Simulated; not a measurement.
Ligand exchange: C2BrF5 + HCl → C2ClF5 + HBr

Species: C2BrF5 (bromopentafluoroethane) `FC(F)(F)C(F)(F)Br`, singlet; HCl (hydrogen chloride), singlet; C2ClF5 `FC(F)(F)C(F)(F)Cl`, singlet; HBr (hydrogen bromide), singlet. The partners trade Br for Cl: C–Br and H–Cl bonds give way to C–Cl and H–Br.

Shapes, held fixed at every level: PBE0-D4/def2-TZVP. Programs: an electronic-structure code. The zero-point and thermal change to 298 K, harmonic and unscaled (PBE0-D4/def2-TZVP), is -0.9 kJ/mol.

(1) Estimate the reaction enthalpy at 298 K.

Answers

(1) From tabulated heats of formation (Active Thermochemical Tables, CRC Handbook of Chemistry and Physics), ΔH(298 K) = +1.9 kJ/mol. Nearest: MP2/def2-TZVPP (-2.1); farthest: r2SCAN0-D4/def2-TZVPP (-6.8). 8 of 8 levels lie within 10 kJ/mol. The heats of C2BrF5, C2ClF5 come from older tables and can be uncertain by 10 kJ/mol or more. Relativity is left out for Br. Outer-core shells of Br are correlated, in sets that cover them unevenly. Core time is wall time times threads, on shared x86 and Arm servers, and rough.

```json
{"level": "PBE-D4/def2-TZVPP", "kind": "GGA", "ΔH (kJ/mol)": "-1.7", "computed − measured": "-3.6", "core time (all species)": "19 s"}
{"level": "r2SCAN-D4/def2-TZVPP", "kind": "meta-GGA", "ΔH (kJ/mol)": "-3.3", "computed − measured": "-5.2", "core time (all species)": "39 s"}
{"level": "B3LYP-D4/def2-TZVPP", "kind": "global hybrid", "ΔH (kJ/mol)": "-1.8", "computed − measured": "-3.7", "core time (all species)": "43 s"}
{"level": "BHLYP-D4/def2-TZVPP", "kind": "global hybrid", "ΔH (kJ/mol)": "-3.9", "computed − measured": "-5.9", "core time (all species)": "29 s"}
{"level": "PBE0-D4/def2-TZVPP", "kind": "global hybrid", "ΔH (kJ/mol)": "-3.7", "computed − measured": "-5.6", "core time (all species)": "31 s"}
{"level": "r2SCAN0-D4/def2-TZVPP", "kind": "global hybrid", "ΔH (kJ/mol)": "-4.9", "computed − measured": "-6.8", "core time (all species)": "41 s"}
{"level": "wB97X-V/def2-TZVPP", "kind": "range-separated hybrid", "ΔH (kJ/mol)": "-4.8", "computed − measured": "-6.7", "core time (all species)": "58 s"}
{"level": "MP2/def2-TZVPP", "kind": "perturbation theory", "ΔH (kJ/mol)": "-0.1", "computed − measured": "-2.1", "core time (all species)": "–"}
```

Timing: 28 timed runs behind this (inputs of 2 to 8 atoms) took 0.2 s to 2 min of wall time each (median 1 s), on 2 threads of AMD EPYC 7R13 (where recorded), plus one NVIDIA H100 GPU for 2 of the runs. Of these: BHLYP-D4/def2-TZVPP single point (3 runs), 0.25 to 6.5 s each on 2 threads; PBE-D4/def2-TZVPP single point (3 runs), 0.25 to 4.3 s each on 2 threads; r2SCAN-D4/def2-TZVPP single point (3 runs), 0.6 to 8.5 s each on 2 threads; PBE0-D4/def2-TZVP vibrational analysis (4 runs), 1.5 s to 2 min each on 2 threads, plus one NVIDIA H100 GPU for 2 of the runs. This isn't a like-for-like benchmark. Some hosts and some GPUs were shared, so the times are rough. The program was a development build.
